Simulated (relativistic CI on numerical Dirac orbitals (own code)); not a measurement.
Bk+: what numerical and physical settings do to a radial Dirac CI calculation

Reference input:

```
atom Bk  Z=97  charge=1  electrons=96
nucleus A=247  rms_radius_fm=5.8153
hamiltonian dirac-coulomb  breit=on  qed=on  c_scale=1
orbitals kli  potential=per-configuration
slater_scale 1
correlation none
mixing on
grid step=0.0125 r_max=161.8
scf mixing=0.4 start=green max_iterations=150 tolerance=2e-08 node_fill=0.05
configurations
  [Rn] 5f9 7s
  [Rn] 5f8 7s2
end
```

Computed lowest total energy -32105.32919 Ha, first excitation 4554.5 cm⁻¹, 30 SCF steps. Runs with settings changed; * marks those that are bad on purpose (the QED terms keep the true α when c is scaled):

```
                                                        Changed    Outcome  Lowest level   ΔE (Ha)  First excitation (cm⁻¹)  SCF steps  Message
start potential previous, SCF mixing 0.1, speed of light × 1.25  converged    5f⁹7s ⁷H°8      1300                   1868.9         29         
                                           speed of light × 0.8  converged    5f⁸7s² ⁷F6     -3020                   4396.6         29         
                                  end of the grid at 242.7 bohr  converged    5f⁸7s² ⁷F6  1.09e-11                   4554.5         30         
                                               Slater scale 1.2  converged    5f⁸7s² ⁷F6   -0.0473                   4324.9         30         
                                              Slater scale -1 *  converged    5f⁸7s² ¹S0    -0.229                  24243.2         30         
                                    nuclear radius 58.1532 fm *  converged    5f⁹7s ⁷H°8       586                   1362.6         29
```

With so few configurations and no correlation the model can put configurations in the wrong order; the tabulated ground configuration is [Rn] 5f9 7s.
